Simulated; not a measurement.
Gas-phase electronic energies from the program, PBE0-D4/def2-TZVP geometries. CBS: MP2 limit from def2 TZ/QZ plus the TZ coupled-cluster correction, frozen cores. This one scheme is used for every species. Functionals use def2-TZVPP. Each species was taken in one conformer, which may not be the lowest.

`[AlH2][S][AlH2]` + ethanol → `CC[O][AlH2]` + `[AlH2][SH]`  (ligand exchange at the Al–S bond)

`[AlH2][S][AlH2]`:

Cartesian coordinates in Å:
```
Al 1.173 0.902 0.819
S 1.024 -0.371 -0.949
Al -1.085 -0.934 -0.899
H -0.097 1.172 1.721
H 2.598 1.514 1.119
H -1.583 -1.879 -2.063
H -2.029 -0.404 0.253
```

`CCO`:

Z-matrix (Å, degrees):
```
C
C 1 1.513
H 1 1.092 2 110.6
H 1 1.093 2 110.8 3 120.4
H 1 1.095 2 111.1 3 -120.1
O 2 1.413 1 112.9 3 56.8
H 2 1.099 1 110.2 3 -178.8
H 2 1.093 1 110.3 3 -60.9
H 6 0.961 2 108.2 1 58.8
```

`CC[O][AlH2]`:

Z-matrix (Å, degrees):
```
C
C 1 1.512
H 1 1.092 2 110.4
H 1 1.093 2 110.6 3 120.1
H 1 1.093 2 110.8 3 -119.9
O 2 1.403 1 111.0 3 57.1
H 2 1.097 1 109.6 3 -62.6
H 2 1.100 1 109.8 3 -179.8
Al 6 1.687 2 133.7 1 115.7
H 9 1.585 6 118.7 2 0.6
H 9 1.577 6 116.4 2 -179.4
```

`[AlH2][SH]`:

Cartesian coordinates in Å:
```
Al 0.397 0.357 -0.373
S -0.405 -0.445 1.490
H 1.611 1.357 -0.246
H -0.259 -0.088 -1.741
H -1.344 -1.181 0.870
```

```
             level  ΔE (kcal/mol)  difference from CCSD(T)/CBS
         revPBE-D4           -2.8                          0.6
            B97M-V           -4.6                         -1.2
           ωB97M-V           -4.1                         -0.7
               PBE           -2.7                          0.7
            revPBE           -2.5                          0.9
            r2SCAN           -3.6                         -0.2
              PBE0           -2.0                          1.4
     CCSD/def2-SVP           -5.6                         -2.2
SCS-MP2/def2-TZVPP           -4.9                         -1.5
SCS-MP2/def2-QZVPP           -4.5                         -1.1
       CCSD(T)/CBS           -3.4                            0
```

Largest T1 diagnostic among the species: 0.012.

In def2-TZVPP, CCSD(T) changes the Hartree–Fock value by +0.8 kcal/mol (the triples alone add +0.4 kcal/mol) and MP2 changes it by +1.0 kcal/mol. From PBE to PBE0 (25 % exact exchange), in def2-TZVPP and without D4, ΔE moves by +0.7 kcal/mol.

CCSD(T)/CBS has its own doubt, a few kJ/mol and more with outer-core shells, so smaller differences from it don't rank the levels.

Wall times of runs on species here (5 to 11 atoms): CCSD(T)/def2-SVP single point (4 runs), 0.5 to 6 s each; PBE-D4/def2-TZVPP single point (4 runs), 1.6 to 3.7 s each; B97M-V/def2-TZVPP single point (4 runs), 5.5 to 15 s each; MP2/def2-QZVPP single point (3 runs), 11 to 35 s each; CCSD(T)/def2-TZVPP single point (4 runs), 5.5 s to 2.6 min each; PBE0-D4/def2-TZVP vibrational analysis (4 runs), 32 s to 3.3 min each. They ran on 2 threads of Arm Neoverse V2 (where recorded). Some hosts were shared with other jobs. The program was a development build.
